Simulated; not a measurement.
Values are calculated unless marked as measured or tabulated.
Species: Og XXIV. Configuration: [Hg] 5f14 6p(1/2: 1, 3/2: 0) (not the ground configuration). Level of theory: Dirac Kohn-Sham, PBE, spin-unpolarised, spherical densities, finite nucleus; Fermi nuclear charge, rms radius 6.14 fm (estimated from 0.836 A^(1/3) + 0.57 fm) (a radial shooting solver on a logarithmic mesh with Libxc functionals).

Unscreened Slater integrals over Kohn-Sham orbitals (cm^-1). Large and small components are both included. Empty in this configuration: 6p3/2.

integral          value
F0(5f7/2,5f7/2)  333360
F2(5f7/2,5f7/2)  172640
F4(5f7/2,5f7/2)  116900
F6(5f7/2,5f7/2)   87731
F0(5f7/2,6p1/2)  277760
G4(5f7/2,6p1/2)   59155
F0(5f7/2,5f5/2)  336520
F2(5f7/2,5f5/2)  174010
F4(5f7/2,5f5/2)  117770
G2(5f7/2,5f5/2)  173250
G4(5f7/2,5f5/2)  117330
G6(5f7/2,5f5/2)   88058
F0(5f7/2,6s1/2)  283890
G3(5f7/2,6s1/2)   71926
F0(5f7/2,6p3/2)  246120
F2(5f7/2,6p3/2)  101040
G2(5f7/2,6p3/2)   37952
G4(5f7/2,6p3/2)   33340
F0(6p1/2,6p1/2)  249380
F0(6p1/2,5f5/2)  279290
G2(6p1/2,5f5/2)   71548
F0(6p1/2,6s1/2)  253270
G1(6p1/2,6s1/2)  176800
F0(6p1/2,6p3/2)  227190
G2(6p1/2,6p3/2)   99714
F0(5f5/2,5f5/2)  339800
F2(5f5/2,5f5/2)  175590
F4(5f5/2,5f5/2)  118840
F0(5f5/2,6s1/2)  285530
G3(5f5/2,6s1/2)   69052
F0(5f5/2,6p3/2)  247180
F2(5f5/2,6p3/2)   99780
G2(5f5/2,6p3/2)   35996
G4(5f5/2,6p3/2)   31931
F0(6s1/2,6s1/2)  257430
F0(6s1/2,6p3/2)  229790
G1(6s1/2,6p3/2)  118740
F0(6p3/2,6p3/2)  212030
F2(6p3/2,6p3/2)  116450

Run time: the run behind this needed 0.32 s of wall time on one thread (processor not recorded).
